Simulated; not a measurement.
Ionisation ladder of lutetium, from Lu66+ to Lu70+. Each ion is in the ground configuration listed by NIST, and IE = E(next ion) - E(this ion), with E = 0 for the bare nucleus. Calculated with a radial shooting solver on a logarithmic mesh with Libxc functionals: scalar-relativistic Kohn-Sham, PBE, spin-unpolarised, spherical densities, point nucleus.

species  configuration  IE, Delta-SCF (eV)  <r> HOMO (bohr)  IE, NIST (eV)    kind  error (eV)
Lu66+     [He] 2s2 2p1             16248.7           0.0693          17120  theory      -871.3
Lu67+         [He] 2s2             17672.8           0.0783          17610  theory       +62.8
Lu68+         [He] 2s1             17952.2           0.0780        17928.1  theory       +24.1
Lu69+             [He]               72694           0.0192        72322.9  theory      +371.2
Lu70+              1s1               73817           0.0191        73804.4  theory       +13.0

Reference values: NIST Atomic Spectra Database (exp. = measured, semi-emp. = semi-empirical, theory = theoretical value adopted there). The ionisation energy per charge of the ion left behind rises most, in proportion, at Lu69+ ([He]), from 260.18 to 1038.5 eV. Spin polarisation and multiplet splitting are left out, so open shells lie too high by an amount that depends on their filling. Spin-orbit splitting is averaged out at the scalar-relativistic level. Nuclear size, the Breit interaction and QED, all absent here, shift the 1s and 2s values of heavy ions.

Beside tabulated values, note that spin-unpolarised runs miss the spin-polarisation part of the exchange energy of open shells.

Cost: 5 timed runs behind this took 0.02 to 0.04 s of wall time each (median 0.03 s), on one thread (processor not recorded).
